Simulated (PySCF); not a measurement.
**Distorted geometries of Hg(NCO)2**

Hg(NCO)2 (singlet). PySCF 2.14.0, RKS r2SCAN, Hg def2-SVP with ECP60, N def2-SVP, C def2-SVP, O def2-SVP; non-relativistic Hamiltonian with scalar-relativistic core potentials where named; density fitting; no spin-orbit coupling. Relaxed geometry:

```xyz
7

Hg    0.0000    0.0000    0.0000
N    -0.0208   -0.5954    1.8786
C    -0.0029   -0.0829    2.9797
O     0.0107    0.3068    4.0877
N     0.0208    0.5954   -1.8786
C     0.0029    0.0829   -2.9797
O    -0.0107   -0.3068   -4.0877
```

**Question.** Order these distorted geometries by energy above the relaxed one, lowest first.
A.
```xyz
7

Hg   -0.0033   -0.0275    0.1206
N    -0.0844   -0.7822    1.7786
C    -0.0457   -0.1214    2.9989
O    -0.1851    0.3293    3.9777
N     0.0962    0.6943   -1.8278
C     0.2189    0.0645   -2.9242
O     0.0034   -0.1571   -4.1238
```
B.
```xyz
7

Hg    0.0329    0.0116   -0.0575
N     0.0627   -0.6097    1.8382
C    -0.1701   -0.1637    3.0371
O     0.0201    0.3542    4.0479
N     0.0507    0.6894   -1.7441
C    -0.0015    0.0069   -3.0422
O     0.0052   -0.2887   -4.0794
```
C.
```xyz
7

Hg    0.0092   -0.0244   -0.0396
N    -0.1540   -0.5400    1.8675
C     0.0575   -0.1290    3.1745
O     0.1134    0.2330    4.0674
N    -0.0207    0.5974   -1.9315
C     0.0367    0.1317   -2.9236
O    -0.0421   -0.2687   -4.2147
```

**Answer.** A (2.21 eV), B (2.98 eV), C (6.30 eV).

**Question.** Which forces (eV/Å) act in the one that lies 2.21 eV up?

**Answer.** 
```
Hg    0.54   2.26  -5.52
N     0.20   1.42  11.21
C     0.31  -7.33 -16.44
O    -0.85   3.98   9.52
N     0.92  -2.67  -1.54
C    -2.79   2.25  -1.85
O     1.68   0.09   4.60
```
Forces carry noise of the integration grid, about 0.01 to 0.03 eV/Å.

No frequency check is given that shows the relaxed geometry to be a minimum.

Run times: 3 timed runs behind this (inputs of 7 atoms) needed 5.2 to 51 s of wall time each, on 2 threads of Arm Neoverse V2. The hosts were shared with other jobs, which can slow a run.
